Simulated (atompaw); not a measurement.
PBE PAW (atompaw) dataset for zinc (Zn), non-relativistic all-electron reference.

atompaw 4.2.0.5 was run on this input:

```
Zn 30
GGA-PBE loggrid 1500 logderivrange -8 5 326
4 4 3 0 0 0
4 1 0
0 0 0
c
c
c
v
c
v
v
v
2
2.25 1.75 1.65 2.20
y
0.4
n
n
y
-0.1
n
custom rrkj gramschmidtortho sinc
3 0.5 troulliermartins
2.25
2.25
1.05
2.25
1.55
1.55
PWSCFOUT
UPFDX 0.0125d0 UPFXMIN -7.d0 UPFZMESH 30.d0
END
```

Command:

```bash
atompaw < Zn.input > Zn.log
```

Resulting log (summary file):

```
Completed calculations for Zn (AE)

 Exchange-correlation type: GGA, Perdew-Burke-Ernzerhof

 Radial integration grid is logarithmic
 r0 =   2.7940573E-04 h =   8.3821719E-03   n =      1500 rmax =   8.0000000E+01

 Non-relativistic calculation

 AEatom converged in  55 iterations
   nz     =  30.00
   delta  =       3.685593093915E-17

 All Electron Orbital energies:
  n  l      occupancy      energy
  1  0      2.0000000E+00 -6.9126557E+02
  2  0      2.0000000E+00 -8.3212952E+01
  3  0      2.0000000E+00 -9.1892766E+00
  4  0      2.0000000E+00 -4.2816505E-01
  2  1      6.0000000E+00 -7.3339458E+01
  3  1      6.0000000E+00 -6.0541930E+00
  4  1      0.0000000E+00 -8.5216868E-02
  3  2      1.0000000E+01 -7.7663072E-01

 Total energy
   Total                    :    -3558.36559387715170

 ---
 Completed calculations for Zn (SC)

 Exchange-correlation type: GGA, Perdew-Burke-Ernzerhof

 Radial integration grid is logarithmic
 r0 =   2.7940573E-04 h =   8.3821719E-03   n =      1500 rmax =   8.0000000E+01

 Non-relativistic calculation

 SCatom converged in   2 iterations
   nz     =  30.00
   delta  =       9.744553037888E-17

 Valence Electron Orbital energies:
  n  l      occupancy      energy
   4  0      2.0000000E+00 -4.2816505E-01
   3  1      6.0000000E+00 -6.0541930E+00
   4  1      0.0000000E+00 -8.5216868E-02
   3  2      1.0000000E+01 -7.7663072E-01

 Total energy
   Total                    :    -3558.36559383715121
   Valence                  :     -450.34784861457558

 PAW parameters:
       lmax =            2
         rc =    2.2503836946607780
        irc =         1074
   rc_shape =    1.7499725042106897
    rc_vloc =    1.6502309103830526
    rc_core =    2.2129673113778856
   Vloc: Norm-conserving Troullier-Martins with l= 3;e=   5.0000E-01
   Projector type: RRKJ pseudization + Gram-Schmidt ortho.
   Sinc^2 compensation charge shape zeroed at   1.7500E+00

 Number of basis functions     6
 No.   n  nodes  l      Energy         Cp coeff         Occ
  1    4    3    0   -0.4281651E+00  0.1000000E+01  0.2000000E+01
  2  999    4    0    0.4000000E+00  0.2935524E-02  0.0000000E+00
  3    3    1    1   -0.6054193E+01  0.1000000E+01  0.6000000E+01
  4    4    2    1   -0.8521687E-01  0.7509411E+00  0.0000000E+00
  5    3    0    2   -0.7766307E+00  0.1000000E+01  0.1000000E+02
  6  999    1    2   -0.1000000E+00  0.9046110E-01  0.0000000E+00

 Eigenvalues of overlap operator (in the basis of projectors):
    1        4.66418496E-02
    2        5.96133679E-01
    3        1.64146844E+00
    4        5.38719323E+00
    5        1.75146805E+01
    6        1.83496633E+02

 Orbital leakage outside PAW augmentation regions
   orb  is_core?  %out_of_sphere
   1 0    T          -0.00
   2 0    T           0.00
   3 0    T           0.01
   4 0    F          60.94
   2 1    T           0.00
   3 1    F           0.05
   4 1    F          87.49
   3 2    F           2.85

 Summary of PAW energies
   Total valence energy     :   -450.34323546427015
   Smooth energy            :     39.02073105615014
   One center               :   -489.36396652042026
   Smooth kinetic           :     83.99647199995570
   Vloc energy              :    -33.68255007105897
   Smooth exch-corr         :    -15.92261425405374
   One-center xc            :   -125.70693909981941
```

The run took about 1 s on one core of a shared server CPU.
